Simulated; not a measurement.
A made-up structure of CH5BOSi, closed shell:

C1  (0.277, -1.196, 0.643)
Si2  (0.288, 0.081, -0.906)
B3  (-0.401, 1.647, -0.831)
O4  (-0.304, -0.789, 1.792)
H5  (-0.399, 2.388, -1.711)
H6  (-0.903, 2.029, 0.131)
H7  (0.923, -0.355, -2.176)
H8  (0.708, -2.163, 0.579)
H9  (-0.275, -1.447, 2.493)
(Å)

It is relaxed with PBE-D4/def2-SVP and then PBE0-D4/def2-TZVP. Atoms count as bonded within 1.22 times the sum of their covalent radii (H–H: 0.88 Å). The end point is not checked to be a true minimum.

Problem. Does its bonding change? (A judgement: the text doesn't fix the answer.)

Solution. By the calculation: No: no bond forms or breaks.

Where it ends: The first stage lowers the energy by 1.22 eV in 8 steps. It ends as CH₅BOSi ([BH2][SiH][CH][OH]):
| atom | x (Å) | y (Å) | z (Å) |
| --- | --- | --- | --- |
| C1 | 0.2578 | -1.0837 | 0.5615 |
| Si2 | 0.3035 | -0.0124 | -0.8385 |
| B3 | -0.4587 | 1.7634 | -0.8038 |
| O4 | -0.2887 | -0.7898 | 1.7492 |
| H5 | -0.4257 | 2.4859 | -1.7541 |
| H6 | -0.9758 | 2.1382 | 0.2054 |
| H7 | 0.9912 | -0.7003 | -1.9555 |
| H8 | 0.7029 | -2.0782 | 0.4909 |
| H9 | -0.1934 | -1.5279 | 2.3577 |

Labels in which every atom is bracketed show which atoms are joined, not bond orders.

For scale, one of the runs: PBE0-D4/def2-TZVP relaxation, 160 basis functions, launched by `dft run in.yaml --threads 2 --pin off --events-out ev --progress --plain --max-ram 4352MiB`. Hardware: 2 CPU threads of an Arm Neoverse V1, shared host. Wall time about 31 s.
